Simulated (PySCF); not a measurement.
Spin–spin coupling constants

Cartesian coordinates in Å; atom numbers follow the order of the lines, from 1:
```xyz
10

Ga    0.012   -0.009   -2.486
N     0.026   -0.002   -0.347
C     0.019   -0.005    0.805
C     0.011   -0.008    2.252
H    -1.024   -0.062    2.619
H     0.479    0.913    2.630
H     0.573   -0.875    2.627
H     1.575   -0.005   -2.709
H    -0.778    1.343   -2.700
H    -0.769   -1.367   -2.686
```

Indirect spin–spin couplings were computed at PBE/pcJ-1 (pcSseg-1 on Ga) (spin–dipole term only in couplings to heteroatoms) (PySCF 2.14) on a PBE0-D3(BJ)/def2-SVP structure, for the isolated molecule, without vibrational or relativistic corrections. Couplings are averaged over pairs made equivalent by symmetry, fast rotation or ring inversion, so a value needn't be that of the named pair in this geometry, while other rotamers aren't included; one pair stands for each set, and the list holds those of at least 1.5 Hz over up to four bonds.

Isotopes: ¹³C, ¹H, ¹⁵N.

| pair | bonds | J (Hz) |
| --- | --- | --- |
| N2, C3 | 1 | ? |
| C3, C4 | 1 | 62.1 |
| C4, H5 | 1 | 131.9 |
| N2, C4 | 2 | ? |
| N2, H8 | 2 | -3.7 |
| C3, H5 | 2 | -8.5 |
| H5, H6 | 2 | -16.2 |
| H8, H9 | 2 | ? |
| N2, H5 | 3 | -1.6 |
| C3, H8 | 3 | 3.0 |

**Question.** Estimate the withheld couplings, with signs.

**Answer.** 
- ¹J(N2,C3) = -27.4 Hz (bond length 1.152 Å)
- ²J(N2,C4) = 2.1 Hz (angle at C3 180°)
- ²J(H8,H9) = 13.9 Hz

Relativistic effects of the heavier atoms present are left out.

Run time: the PBE/pcJ-1 Ga:pcSseg-1 indirect spin-spin coupling run behind this (10 atoms in its input) took 50 s (wall time) on one thread of Intel Xeon at 2.5 GHz, with a peak memory of 0.58 GiB. The host was shared with other jobs.
